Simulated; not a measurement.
A set of 12 reactions (ligand exchange), with CCSD(T)/CBS values in kJ/mol:

| reaction | ΔE |
| --- | --- |
| `C=CC[SiH2]F` + `O[SiH2]S` → `O[SiH2]S[SiH2]F` + `C=CC` | -67.4 |
| `FBO[SiH2][SiH3]` + `N=C=O` → `O=C=N[SiH3]` + `FBO[SiH3]` | -89.5 |
| `F[SiH]([SeH])O[SiH3]` + PH₃ → `P[SeH]` + `F[SiH2]O[SiH3]` | 51.7 |
| `C[N](C)[GaH2]` + NH₃ → `[NH2][GaH2]` + `CNC` | 5.5 |
| `[OH][Ga]([F])[SH]` + CH₃OH → `C[O][Ga]([F])[SH]` + H₂O | 1.1 |
| `[CH3][In]([F])[SeH]` + HCl → `[CH3][In]([F])[Cl]` + H₂Se | -2.1 |
| `[SiH3]B[SiH3]` + `O[SiH3]` → `[SiH3]BO[SiH3]` + SiH₄ | -150.0 |
| `FB(F)Br` + `N[SiH3]` → `FB(F)N[SiH3]` + HBr | -50.8 |
| `[OH][Ga]([F])[SH]` + H–F → `[OH][Ga]([F])[F]` + H₂S | 24.1 |
| `C[CH](C)[Ga]([OH])[OH]` + CH₃OH → `C[O][Ga]([OH])[OH]` + `CCC` | -61.4 |
| `C#C[SiH2]C#C` + `[SiH3]S` → `C#C[SiH2]S[SiH3]` + `C#C` | -31.1 |
| `[OH][GeH2][OH]` + CH₃NH₂ → `C[NH][GeH2][OH]` + H₂O | 16.1 |

Isolated molecules relaxed with PBE0-D4/def2-TZVP; ΔE leaves out vibrations. CBS: MP2 limit from def2 TZ/QZ plus the TZ coupled-cluster correction, frozen cores. This one scheme is used for every species. DFT in def2-TZVPP. B3LYP here is the variant with VWN-RPA as its local correlation; programs differ in this. def2 core potentials past Kr. For Br, Ga, Ge, In, Se outer-core shells are correlated without core-valence functions, which leaves a few kJ/mol of doubt a bond. Scalar relativity is left out up to krypton. One conformer a species, not always the lowest.

Question: Give the mean, mean absolute and largest difference (level minus CCSD(T)/CBS, kJ/mol) for: PBE-D4, r2SCAN-D4, PBE0-D4, B3LYP-D4, ωB97X-V, r2SCAN, PBE0, B3LYP, HF/def2-TZVPP, MP2/def2-TZVPP, CCSD/def2-TZVPP, CCSD(T)/def2-TZVPP, HF/def2-QZVPP, MP2/CBS(def2). (Estimate.)

Answer: The calculation gave: 
| level | mean | mean absolute | largest |
| --- | --- | --- | --- |
| PBE-D4 | 3.9 | 4.7 | 25.2 |
| r2SCAN-D4 | 0.4 | 3.9 | 8.5 |
| PBE0-D4 | 1.9 | 3.2 | 14.6 |
| B3LYP-D4 | -1.6 | 3.5 | -7.2 |
| ωB97X-V | -1.6 | 4.4 | -12.0 |
| r2SCAN | 0.3 | 4.5 | 9.4 |
| PBE0 | 1.6 | 4.7 | 11.2 |
| B3LYP | -2.2 | 8.0 | -13.2 |
| HF/def2-TZVPP | -9.4 | 15.9 | -32.6 |
| MP2/def2-TZVPP | -2.0 | 3.7 | -11.6 |
| CCSD/def2-TZVPP | -1.9 | 4.8 | -11.7 |
| CCSD(T)/def2-TZVPP | -1.0 | 3.2 | -9.4 |
| HF/def2-QZVPP | -10.2 | 16.7 | -34.1 |
| MP2/CBS(def2) | -1.1 | 3.2 | -11.3 |

The largest T1 diagnostic in the set is 0.018, for `N=C=O` (customary mark 0.02).

CCSD(T)/CBS is a level of theory with its own doubt, and the functionals carry their triple-zeta basis error, so these figures describe this set and don't rank the functionals.

Wall-clock times of runs on species here (2 to 15 atoms): PBE-D4/def2-TZVPP single point (45 runs), 0.2 to 6.5 s each on 2 to 4 threads, plus one NVIDIA H100 GPU for one of the runs; r2SCAN-D4/def2-TZVPP single point (45 runs), 0.45 to 11 s each on 2 to 4 threads, plus one NVIDIA H100 GPU for one of the runs; CCSD(T)/def2-TZVPP single point (45 runs), 0.25 s to 9.7 min each on 2 to 4 threads, plus one NVIDIA H100 GPU for 6 of the runs; PBE0-D4/def2-TZVP vibrational analysis (39 runs), 0.8 s to 4.6 min each on 2 to 4 threads, plus one NVIDIA H100 GPU for 2 of the runs. They ran on various AMD EPYC, Arm Neoverse and Intel Xeon processors (where recorded). Some hosts and some GPUs were shared with other jobs. The program was a development build.
